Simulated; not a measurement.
C8H20HfO4⁺, that is cis-HfMe2(moe)2 with one electron fewer. Charge 1, multiplicity 2. Geometry r2SCAN-D4/def2-SVP, that of the neutral singlet; atoms count from 1.

```xyz
33

Hf    0.811    0.815   -0.031
C     2.475    1.874    1.018
H     2.170    2.889    1.339
H     3.367    1.991    0.374
H     2.806    1.339    1.930
C    -0.832    1.472    1.428
H    -1.773    0.898    1.526
H    -1.128    2.485    1.082
H    -0.450    1.624    2.457
O     1.809   -0.740   -0.832
C     2.071   -1.996   -0.315
C     0.897   -2.416    0.554
O     0.488   -1.228    1.255
C    -0.314   -1.501    2.396
H     2.995   -1.986    0.303
H     2.223   -2.755   -1.109
H     1.169   -3.199    1.284
H     0.042   -2.776   -0.052
H    -1.250   -2.012    2.105
H     0.242   -2.143    3.100
H    -0.554   -0.544    2.870
O     0.503    2.004   -1.582
C    -0.271    1.758   -2.711
C    -1.572    1.101   -2.283
O    -1.211    0.048   -1.388
C    -2.317   -0.675   -0.893
H     0.262    1.089   -3.418
H    -0.503    2.695   -3.255
H    -2.134    0.691   -3.145
H    -2.220    1.821   -1.743
H    -3.039   -0.007   -0.390
H    -2.829   -1.216   -1.710
H    -1.935   -1.401   -0.163
```

In the def2 sets Hf takes a core potential; there is no spin–orbit coupling.

(1) Estimate the Mulliken populations of the heavy atoms from the PBE0/def2-SVP orbitals of the program.

(2) Where does the spin sit?

(3) And the Mayer bond orders between bonded heavy atoms (over 0.3)?

## Answers

(1) 
```json
{"atom": "Hf1", "charge (e)": "1.28", "spin (α − β)": "0.09", "d electrons": "1.86"}
{"atom": "C2", "charge (e)": "-0.53", "spin (α − β)": "0.29", "d electrons": "–"}
{"atom": "C6", "charge (e)": "-0.49", "spin (α − β)": "0.47", "d electrons": "–"}
{"atom": "O10", "charge (e)": "-0.50", "spin (α − β)": "0.09", "d electrons": "–"}
{"atom": "C11", "charge (e)": "0.19", "spin (α − β)": "0.00", "d electrons": "–"}
{"atom": "C12", "charge (e)": "0.08", "spin (α − β)": "0.00", "d electrons": "–"}
{"atom": "O13", "charge (e)": "-0.51", "spin (α − β)": "0.00", "d electrons": "–"}
{"atom": "C14", "charge (e)": "0.10", "spin (α − β)": "0.00", "d electrons": "–"}
{"atom": "O22", "charge (e)": "-0.50", "spin (α − β)": "0.05", "d electrons": "–"}
{"atom": "C23", "charge (e)": "0.19", "spin (α − β)": "0.00", "d electrons": "–"}
{"atom": "C24", "charge (e)": "0.08", "spin (α − β)": "0.00", "d electrons": "–"}
{"atom": "O25", "charge (e)": "-0.48", "spin (α − β)": "0.00", "d electrons": "–"}
{"atom": "C26", "charge (e)": "0.11", "spin (α − β)": "0.00", "d electrons": "–"}
```
Mulliken values and Mayer orders depend strongly on the basis.

(2) Summed by element: Hf 0.09, C 0.75, H 0.02, O 0.14, of 1 unpaired in all. Largest on single atoms: C6 0.47, C2 0.29, O10 0.09.

(3) Hf1–C2 0.72 (2.23 Å); Hf1–C6 0.55 (2.29 Å); Hf1–O10 1.06 (2.01 Å); Hf1–O22 1.15 (1.98 Å); O10–C11 0.98 (1.38 Å); C11–C12 1.06 (1.52 Å); C12–O13 0.85 (1.44 Å); O13–C14 0.88 (1.42 Å); O22–C23 0.95 (1.39 Å); C23–C24 1.06 (1.52 Å); C24–O25 0.87 (1.43 Å); O25–C26 0.90 (1.41 Å).
